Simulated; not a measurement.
Reactions of `C=C(C)C=S`.

Gas-phase electronic energies from the program, PBE0-D4/def2-TZVP geometries. CCSD(T)/CBS adds triple-zeta CCSD(T) − MP2 to the extrapolated MP2 energy (def2 sets, frozen cores). This one scheme is used for every species. Elements past krypton have def2 core potentials. For In outer-core shells are correlated without core-valence functions, which leaves a few kJ/mol of doubt a bond. Each species was taken in one conformer, which may not be the lowest.

```
                                              reaction  MP2/CBS(def2) (kJ/mol)  CCSD(T)/CBS(def2) (kJ/mol)
         `C=C(C)C=S` + `S[Si]S` → `CS[Si]S` + `C=CC=S`                      26                          25
               `C=C(C)C=S` + `COC` → `COCC=S` + `C=CC`                      37                          30
             `C=C(C)C=S` + `C=N` → `C=NC(=C)C` + `C=S`                      47                          43
     `C=C(C)C=S` + `N=C(N)O` → `C/N=C(\N)O` + `C=CC=S`                      39                          35
                 `C=C(C)C=S` + H₂O → `C=C(C)O` + `C=S`                      80                          68
`C=C(C)C=S` + `[NH2][InH2]` → `S=C[NH][InH2]` + `C=CC`                     -22                         -26
```

Largest T1 diagnostic: 0.018, for `S=C[NH][InH2]`.

Wall times of runs on species here (3 to 12 atoms): PBE0-D4/def2-TZVP relaxation (16 runs), 0.8 to 81 s each; PBE0-D4/def2-TZVP vibrational analysis (14 runs), 0.8 s to 2.9 min each. They ran on 2 to 4 threads of various AMD EPYC, Arm Neoverse and Intel Xeon processors (where recorded). Some hosts were shared, so the times are rough. The program was a development build.
